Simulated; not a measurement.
Minus the highest occupied eigenvalue as an estimate of the ionisation energy, Ac60+ to Ac79+. The LB94 potential has the -1/r tail that LDA and GGA lack but no energy functional. Method: non-relativistic Kohn-Sham, LB94 model potential, spin-polarised, spherical densities, point nucleus; open shells are filled with parallel spins first (spin-orbit coupling, left out, can overturn this in heavy ions); relativity is left out, which matters for an element this heavy; computed with a radial shooting solver on a logarithmic mesh with Libxc functionals.

\begin{tabular}{lrrrrrr}
species & configuration & HOMO & -e(HOMO) (eV) & <r> (bohr) & IE, NIST (eV) & kind \\ \hline
Ac60+ & [Ar] 3d10 4s1 & 4s up & 3817.4 & 0.329 & 4175 & semi-emp. \\
Ac61+ & [Ar] 3d10 & 3d & 6765.2 & 0.142 & 6767 & theory \\
Ac62+ & [Ar] 3d9 & 3d down & 6925.0 & 0.141 & 6923 & theory \\
Ac63+ & [Ar] 3d8 & 3d down & 7085.8 & 0.140 & 7088 & theory \\
Ac64+ & [Ar] 3d7 & 3d down & 7247.6 & 0.139 & 7265 & theory \\
Ac65+ & [Ar] 3d6 & 3d down & 7410.1 & 0.139 & 7430 & theory \\
Ac66+ & [Ar] 3d5 & 3d up & 7608.9 & 0.138 & 7600 & theory \\
Ac67+ & [Ar] 3d4 & 3d up & 7776.3 & 0.137 & 7950 & theory \\
Ac68+ & [Ar] 3d3 & 3d up & 7944.7 & 0.136 & 8120 & theory \\
Ac69+ & [Ar] 3d2 & 3d up & 8114.1 & 0.135 & 8310 & theory \\
Ac70+ & [Ar] 3d1 & 3d up & 8284.2 & 0.135 & 8480 & theory \\
Ac71+ & [Ar] & 3p & 8749.5 & 0.156 & 8970 & theory \\
Ac72+ & [Ne] 3s2 3p5 & 3p down & 8896.3 & 0.156 & 9120 & theory \\
Ac73+ & [Ne] 3s2 3p4 & 3p down & 9043.2 & 0.155 & 9290 & theory \\
Ac74+ & [Ne] 3s2 3p3 & 3p up & 9214.7 & 0.155 & 9440 & theory \\
Ac75+ & [Ne] 3s2 3p2 & 3p up & 9364.1 & 0.154 & 10480 & theory \\
Ac76+ & [Ne] 3s2 3p1 & 3p up & 9513.5 & 0.153 & 10660 & theory \\
Ac77+ & [Ne] 3s2 & 3s & 9819.1 & 0.163 & 11030 & theory \\
Ac78+ & [Ne] 3s1 & 3s up & 9967.9 & 0.162 & 11200 & theory \\
Ac79+ & [Ne] & 2p & 23023 & 0.0591 & 23480 & theory \\
\end{tabular}

Reference values: NIST Atomic Spectra Database (exp. = measured, semi-emp. = semi-empirical, theory = theoretical value adopted there). Relativity is left out here, which matters for elements this heavy. Open shells are spherical and high-spin; term and fine-structure splittings are not resolved. For the highly charged ions the gap to NIST does not measure LB94 alone. Relativity, which these runs lack, binds the s electron of Ac78+ more strongly by about 1100 eV (Dirac minus Schroedinger energy of a one-electron ion with the same level; inner penetration adds to it), while NIST minus -e(HOMO) is 1232.1 eV. Steps in the NIST column where removal passes from j = l + 1/2 to j = l - 1/2 have no counterpart in these runs.

Cost: 20 timed runs behind this took 0.06 to 0.12 s of wall time each (median 0.11 s), on one thread (processor not recorded).
